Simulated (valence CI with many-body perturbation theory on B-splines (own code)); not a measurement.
Lr88+: electric-dipole lines

Computed by valence CI with perturbative core correlation (CI+MBPT): five valence electrons over a frozen Dirac-Fock core [Ne], a basis of 9 s, 9 p, 8 d, 6 f, 3 g, 1 h functions for each j, with the one-electron correlation potential Σ1, the two-electron term Σ2, the three-electron term Σ3, Breit, model QED; selected CI, second order for the rest (own B-spline code, finite nucleus).

No measured spectrum was set against this ion. As an estimate, large intervals hold to a few tenths of a per cent, small ones and those within an open d or f shell to about a per cent. Among the levels kept, up to 620 cm⁻¹ of a level comes from second order outside the variational space, and about a tenth of that is noise between levels of different J, which matters for small intervals.

Lines 101 to 150 of 224 in falling wavelength, among levels below 3072.2 eV, chosen from the strongest by gf and those to the six lowest levels. Wavelengths and rates use the calculated energies. Electric multipoles are in the length gauge, E1 and E2 with the static RPA response of the core. Weak lines are less certain than strong ones. Lines between different terms over intervals too small for the method are left out, as are lines whose strength nearly cancels. The highest levels of a list are the least certain.

Levels are named by their leading jj configuration (3d3/2^4 stands for four electrons in 3d with j = 3/2), which in mixed levels can hold well under half, so a name can repeat and another be missing. Letters in brackets count levels of one name in rising energy.

```tsv
λ vac (nm)	Upper	Lower	A (s⁻¹)	S (a.u.) with core polarisation	S without
1.869	(3s 3p1/2^2 3p3/2 3d5/2) J=1/2	(3s^2 3p1/2 3p3/2 3d3/2) J=1/2 [c]	1.72e+11	1.11e-03	1.12e-03
1.864	(3s 3p1/2^2 3p3/2 3d5/2) J=7/2 [b]	(3s^2 3p1/2 3p3/2 3d3/2) J=5/2 [b]	1.08e+11	2.77e-03	2.80e-03
1.790	(3s^2 3p1/2 3d3/2 3d5/2) J=5/2 [b]	(3s^2 3p1/2 3p3/2 3d3/2) J=5/2 [b]	4.93e+10	8.38e-04	8.45e-04
1.770	(3s^2 3p1/2 3p3/2 3d5/2) J=3/2 [a]	(3s^2 3p1/2 3p3/2^2) J=1/2	1.09e+10	1.19e-04	1.20e-04
1.762	(3s^2 3p1/2 3p3/2 3d5/2) J=7/2 [a]	(3s^2 3p1/2 3p3/2^2) J=5/2	5.64e+09	1.22e-04	1.23e-04
1.744	(3s 3p1/2^2 3p3/2 3d5/2) J=3/2 [a]	(3s^2 3p1/2 3p3/2 3d3/2) J=3/2 [b]	1.02e+11	1.07e-03	1.08e-03
1.719	(3s 3p1/2^2 3p3/2 3d5/2) J=3/2 [a]	(3s^2 3p1/2 3p3/2 3d3/2) J=1/2 [a]	9.61e+10	9.63e-04	9.71e-04
1.710	(3s^2 3p1/2 3p3/2 3d5/2) J=3/2 [a]	(3s^2 3p1/2 3p3/2^2) J=5/2	1.32e+11	1.31e-03	1.32e-03
1.698	(3s^2 3p1/2 3p3/2 3d5/2) J=5/2 [a]	(3s^2 3p1/2 3p3/2^2) J=5/2	8.09e+11	1.17e-02	1.18e-02
1.696	(3s^2 3p1/2 3d3/2 3d5/2) J=5/2 [a]	(3s^2 3p1/2 3p3/2 3d3/2) J=7/2	3.66e+10	5.28e-04	5.33e-04
1.691	(3s^2 3p1/2 3d3/2 3d5/2) J=7/2 [a]	(3s^2 3p1/2 3p3/2 3d3/2) J=7/2	3.84e+11	7.33e-03	7.39e-03
1.690	(3s 3p1/2^2 3p3/2 3d5/2) J=3/2 [a]	(3s^2 3p1/2 3p3/2 3d3/2) J=3/2 [a]	5.03e+11	4.79e-03	4.83e-03
1.685	(3s^2 3p1/2 3d3/2 3d5/2) J=5/2 [c]	(3s^2 3p1/2 3p3/2 3d3/2) J=3/2 [c]	1.74e+12	2.47e-02	2.49e-02
1.674	(3s^2 3p1/2 3p3/2 3d5/2) J=3/2 [a]	(3s^2 3p1/2 3p3/2^2) J=3/2	1.15e+12	1.07e-02	1.07e-02
1.665	(3s^2 3p1/2 3d3/2 3d5/2) J=5/2 [b]	(3s^2 3p1/2 3p3/2 3d3/2) J=7/2	4.54e+10	6.21e-04	6.26e-04
1.662	(3s^2 3p1/2 3p3/2 3d5/2) J=5/2 [a]	(3s^2 3p1/2 3p3/2^2) J=3/2	4.18e+11	5.69e-03	5.74e-03
1.661	(3s 3p1/2^2 3p3/2 3d5/2) J=5/2	(3s 3p1/2^2 3p3/2^2) J=5/2	1.22e+12	1.66e-02	1.68e-02
1.659	(3s^2 3p1/2^2 3d5/2) J=5/2	(3s^2 3p1/2^2 3p3/2) J=3/2	1.79e+12	2.42e-02	2.44e-02
1.659	(3s 3p1/2^2 3p3/2 3d5/2) J=3/2 [b]	(3s^2 3p1/2 3p3/2 3d3/2) J=3/2 [b]	6.69e+10	6.03e-04	6.08e-04
1.658	(3s^2 3p1/2 3d3/2 3d5/2) J=5/2 [a]	(3s^2 3p1/2 3p3/2 3d3/2) J=5/2 [a]	4.51e+11	6.09e-03	6.14e-03
1.656	(3s^2 3p1/2 3p3/2 3d5/2) J=3/2 [b]	(3s^2 3p1/2 3p3/2^2) J=1/2	1.76e+12	1.58e-02	1.59e-02
1.656	(3s^2 3p1/2 3d3/2 3d5/2) J=3/2 [b]	(3s^2 3p1/2 3p3/2 3d3/2) J=3/2 [c]	4.38e+11	3.93e-03	3.96e-03
1.653	(3s 3p1/2^2 3p3/2 3d5/2) J=3/2 [b]	(3s^2 3p1/2 3p3/2 3d3/2) J=1/2 [b]	6.14e+11	5.48e-03	5.52e-03
1.653	(3s^2 3p1/2 3d3/2 3d5/2) J=7/2 [a]	(3s^2 3p1/2 3p3/2 3d3/2) J=5/2 [a]	1.48e+12	2.63e-02	2.65e-02
1.653	(3s^2 3p1/2 3d3/2 3d5/2) J=5/2 [b]	(3s^2 3p1/2 3p3/2 3d3/2) J=3/2 [b]	1.51e+12	2.02e-02	2.04e-02
1.649	(3s^2 3p1/2 3d3/2 3d5/2) J=9/2	(3s^2 3p1/2 3p3/2 3d3/2) J=7/2	1.84e+12	4.08e-02	4.11e-02
1.648	(3s^2 3p1/2 3p3/2 3d5/2) J=1/2	(3s^2 3p1/2 3p3/2^2) J=1/2	2.20e+12	9.70e-03	9.79e-03
1.646	(3s^2 3p1/2 3p3/2 3d5/2) J=5/2 [b]	(3s^2 3p1/2 3p3/2^2) J=5/2	6.26e+11	8.27e-03	8.34e-03
1.646	(3s^2 3p1/2 3d3/2 3d5/2) J=3/2 [a]	(3s^2 3p1/2 3p3/2 3d3/2) J=3/2 [b]	9.46e+11	8.32e-03	8.39e-03
1.643	(3s 3p1/2^2 3p3/2 3d5/2) J=1/2	(3s^2 3p1/2 3p3/2 3d3/2) J=1/2 [a]	1.61e+12	7.05e-03	7.11e-03
1.640	(3s^2 3p1/2 3d3/2 3d5/2) J=3/2 [a]	(3s^2 3p1/2 3p3/2 3d3/2) J=1/2 [b]	4.89e+11	4.26e-03	4.30e-03
1.639	(3s^2 3p1/2 3d3/2 3d5/2) J=3/2 [b]	(3s^2 3p1/2 3p3/2 3d3/2) J=1/2 [c]	1.36e+12	1.19e-02	1.20e-02
1.638	(3s 3p1/2^2 3p3/2 3d5/2) J=7/2 [a]	(3s 3p1/2^2 3p3/2^2) J=5/2	1.89e+12	3.29e-02	3.32e-02
1.636	(3s 3p1/2^2 3p3/2 3d5/2) J=3/2 [b]	(3s^2 3p1/2 3p3/2 3d3/2) J=1/2 [a]	9.25e+11	7.99e-03	8.06e-03
1.633	(3s^2 3p1/2 3d3/2 3d5/2) J=5/2 [a]	(3s^2 3p1/2 3p3/2 3d3/2) J=3/2 [a]	1.87e+12	2.41e-02	2.43e-02
1.633	(3s^2 3p1/2 3p3/2 3d5/2) J=7/2 [b]	(3s^2 3p1/2 3p3/2^2) J=5/2	3.06e+12	5.25e-02	5.30e-02
1.632	(3s^2 3p1/2 3d3/2 3d5/2) J=1/2	(3s^2 3p1/2 3p3/2 3d3/2) J=3/2 [b]	3.81e+11	1.63e-03	1.65e-03
1.628	(3s^2 3p1/2 3d3/2 3d5/2) J=5/2 [b]	(3s^2 3p1/2 3p3/2 3d3/2) J=5/2 [a]	4.21e+11	5.38e-03	5.43e-03
1.627	(3s^2 3p1/2 3d3/2 3d5/2) J=1/2	(3s^2 3p1/2 3p3/2 3d3/2) J=1/2 [b]	1.54e+12	6.54e-03	6.59e-03
1.623	(3s 3p1/2^2 3p3/2 3d5/2) J=3/2 [a]	(3s 3p1/2^2 3p3/2^2) J=5/2	2.63e+11	2.22e-03	2.24e-03
1.623	(3s^2 3p1/2 3d3/2 3d5/2) J=3/2 [a]	(3s^2 3p1/2 3p3/2 3d3/2) J=1/2 [a]	2.30e+11	1.94e-03	1.95e-03
1.621	(3s^2 3p1/2 3d3/2 3d5/2) J=3/2 [a]	(3s^2 3p1/2 3p3/2 3d3/2) J=5/2 [a]	2.39e+11	2.01e-03	2.03e-03
1.617	(3s^2 3p1/2 3d3/2 3d5/2) J=5/2 [c]	(3s^2 3p1/2 3p3/2 3d3/2) J=5/2 [b]	2.06e+11	2.58e-03	2.60e-03
1.616	(3s 3p1/2^2 3p3/2 3d5/2) J=1/2	(3s^2 3p1/2 3p3/2 3d3/2) J=3/2 [a]	1.63e+11	6.81e-04	6.87e-04
1.614	(3s^2 3p1/2 3d3/2 3d5/2) J=7/2 [b]	(3s^2 3p1/2 3p3/2 3d3/2) J=5/2 [b]	1.89e+12	3.15e-02	3.17e-02
1.613	(3s^2 3p1/2 3p3/2 3d5/2) J=5/2 [b]	(3s^2 3p1/2 3p3/2^2) J=3/2	3.00e+12	3.73e-02	3.77e-02
1.610	(3s^2 3p1/2 3d3/2 3d5/2) J=1/2	(3s^2 3p1/2 3p3/2 3d3/2) J=1/2 [a]	1.70e+11	7.01e-04	7.07e-04
1.609	(3s 3p1/2^2 3p3/2 3d5/2) J=3/2 [b]	(3s^2 3p1/2 3p3/2 3d3/2) J=3/2 [a]	1.58e+11	1.30e-03	1.31e-03
1.604	(3s^2 3p1/2 3d3/2 3d5/2) J=5/2 [b]	(3s^2 3p1/2 3p3/2 3d3/2) J=3/2 [a]	2.70e+11	3.29e-03	3.32e-03
1.603	(3s^2 3p1/2 3p3/2 3d5/2) J=3/2 [b]	(3s^2 3p1/2 3p3/2^2) J=5/2	2.59e+11	2.11e-03	2.13e-03
```

Time and hardware: the run behind this took 2.4 min of wall time on one thread of Intel Xeon 6975P-C (Granite Rapids). The host was shared with other jobs.
